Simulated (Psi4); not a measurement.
C4H5, doublet (typed; the unrestricted solution is spin-contaminated), at a GFN2-xTB geometry. Base run: CCSD(T)/cc-pVDZ in Psi4.

Input for Psi4:
```
memory 2 GB

molecule {
0 2
  C     0.84692229    1.66620199   -0.08747240
  C     0.09879661    0.62624235    0.04234718
  C    -0.68909255   -0.45553461    0.18070429
  C    -0.31450294   -1.74723046   -0.10483390
  H     1.47874189    2.03273611    0.71229901
  H     0.89057657    2.24159017   -1.00409682
  H    -1.69512568   -0.27739734    0.54712238
  H     0.67137918   -1.97107091   -0.46990799
  H    -0.99831246   -2.56393367    0.03011240
}

set basis cc-pvdz
set reference uhf
set freeze_core true

energy('ccsd(t)')
print_variables()
```

Variants of this job, named by their change:

```tsv
change	ΔE vs base (mEh)	MP2 correlation (Eh)	CC correlation without the perturbative part (Eh)	basis functions	core-seconds (rough)
base	0.000	-0.48071	-0.53963	81	100
method = mp3	37.533	-0.48057	-	81	6
method = ccsd	19.884	-0.48071	-0.53963	81	70
method = mp2	79.158	-0.48057	-	81	3
```

Open shells are given as the SCF converged; they aren't shown to be the lowest states, and a large step between rows can be another state.
